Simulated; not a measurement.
```yaml
crystal:
  periodic: [false, false, false]
  atoms:
    - {symbol: Ca, position_ang: [2.067253, 0.107768, 0.795017]}
    - {symbol: Ca, position_ang: [-0.211336, 1.405112, -1.702419]}
    - {symbol: Ca, position_ang: [-0.420033, -2.065258, -0.689568]}
    - {symbol: Ca, position_ang: [-1.435890, 0.552381, 1.596970]}
    - {symbol: Se, position_ang: [1.673750, -0.643983, -1.861630]}
    - {symbol: Se, position_ang: [0.246439, -1.637888, 1.984548]}
    - {symbol: Se, position_ang: [-2.409778, -0.125583, -0.926836]}
    - {symbol: Se, position_ang: [0.489585, 2.407460, 0.803919]}
basis:
  gaussian: {orbitals: def2-TZVP}
magnetization: {spin_polarized: true, initial_magnetization: 2}
hamiltonian: {xc: pbe0, dispersion: d4}
scf: {omitted_lower_state_checks: [starts]}
output: {orbitals: {seedname: orbitals}}
```

```sh
$ dft run in.yaml --threads 4 --pin off --events-out ev --progress --plain --max-ram 4787MiB
```

Task: Does this run fit into the memory that it is given?

Result: No. It has 336 basis functions, and the program plans for 8 GiB where 5 GiB are given.

Time and hardware: the PBE0-D4/def2-TZVP single point behind this (8 atoms in its input) lasted 2.2 s of wall time on 4 threads of AMD EPYC 9R45. The host was shared with other jobs. The program was a development build.
